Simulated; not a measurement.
Reactions of CH₃BFNO, SMILES `NC1(F)BO1`.

Computed with an electronic-structure code on PBE0-D4/def2-TZVP structures; ΔE is electronic, products minus reactants. CCSD(T)/CBS adds triple-zeta CCSD(T) − MP2 to the extrapolated MP2 energy (def2 sets, frozen cores). This one scheme is used for every species, atoms too. Open shells (•) are unrestricted, without spin–orbit coupling. Spin–orbit coupling would lower the free atoms: a little for B, C, F, O. For Br outer-core shells are correlated without core-valence functions, so the limit isn't a true one: a few kJ/mol of doubt a bond, and 10 to 20 or more in all where bonds break to atoms. Scalar relativity is left out up to krypton. Each species was taken in one conformer, which may not be the lowest.

| reaction | CCSD(T)/CBS(def2) (kcal/mol) |
| --- | --- |
| `NC1(F)BO1` → `FC1NBO1` | ? |
| `NC1(F)BO1` → `OC1(F)BN1` | 10.2 |
| `NC1(F)BO1` + H₂ → `FC1BO1` + NH₃ | -11.8 |
| `NC1(F)BO1` → B• + C• + F• + 3 H• + N• + O• | 752.5 |
| `NC1(F)BO1` → `C=NB(O)F` | -82.9 |
| `NC1(F)BO1` + HBr → `FC1(Br)BO1` + NH₃ | 7.1 |
| `NC1(F)BO1` → `NB1OC1F` | -31.2 |
| `NC1(F)BO1` → `O/C=N/BF` | ? |

Task: Fill in the missing values. (Estimate.)

Result: the program gave: `NC1(F)BO1` → `FC1NBO1`: -36.5 kcal/mol; `NC1(F)BO1` → `O/C=N/BF`: -54.4 kcal/mol.

Largest T1 diagnostic: 0.016, for `FC1BO1`.

Wall times of runs on species here (2 to 8 atoms): PBE0-D4/def2-TZVP relaxation (11 runs), 0.15 to 43 s each; PBE0-D4/def2-TZVP vibrational analysis (11 runs), 0.15 s to 2.2 min each. They ran on 2 threads of various AMD EPYC, Arm Neoverse and Intel Xeon processors (where recorded). Some hosts were shared, and the program was a development build.
